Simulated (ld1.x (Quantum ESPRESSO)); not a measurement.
revPBE PAW dataset for fluorine (F), non-relativistic all-electron reference.

- Element: F (Z = 9)
- Generator: ld1.x (Quantum ESPRESSO) 7.5
- Type: PAW
- Functional: revPBE
- Relativity: non-relativistic
- Frozen core: [He]
- Valence charge: 7
- Reference configuration: 2s1.75 2p5.25
- Partial waves: 2s (bound): rcut 0.45, rcutus 0.60 bohr; 2s channel at -1 Ry: rcut 0.45, rcutus 0.60 bohr; 2p (bound): rcut 1.20, rcutus 1.50 bohr; 2p channel at 0.05 Ry: rcut 1.20, rcutus 1.50 bohr
- Local potential: all-electron potential smoothed inside 0.45 bohr (lloc = -1)
- Core correction: Bessel-smoothed model core, default radius (core density twice the valence density)
- Augmentation charge: BESSEL, radius 0.35 bohr

All-electron outer shells of the reference configuration (revPBE, non-relativistic, ld1.x):

```json
{"shell": "2s", "level (eV)": "-29.97", "outermost node (bohr)": "0.24", "outermost maximum (bohr)": "0.76"}
{"shell": "2p", "level (eV)": "-11.16", "outermost node (bohr)": "–", "outermost maximum (bohr)": "0.71"}
```

**Question.** Estimate the cutoffs (Ry, on a coarse ladder) from which the occupation-weighted sum of valence levels, in a spherical-Bessel basis at the reference potential, stays within 10 and 1 mRy of its value at 400 Ry.

**Answer.** 100 Ry and 140 Ry.

**Question.** What does a ghost test show?

**Answer.** No extra level below or beside the all-electron valence levels (s, p, d, f tested).

**Question.** Is the overlap operator S = 1 + Σ q|β⟩⟨β| positive definite (Bessel basis up to 400 Ry)?

**Answer.** Yes: its lowest eigenvalue is 0.62 (s channel).

**Question.** Which valence shell sets the plane-wave cutoff?

**Answer.** 2s: its level needs 120 Ry to come within 1 mRy, against 35 Ry for 2p.

Its largest configuration-test error is +163 meV (2s2 2p4). Test run stopped at test 6 of 7 (negative rho), 2 before it not solved. Not counted: 2s2 2p3 (solver errors, printed error -261 eV).

Run time: the calculation behind this took 2.8 s of wall time on one thread (processor not recorded).
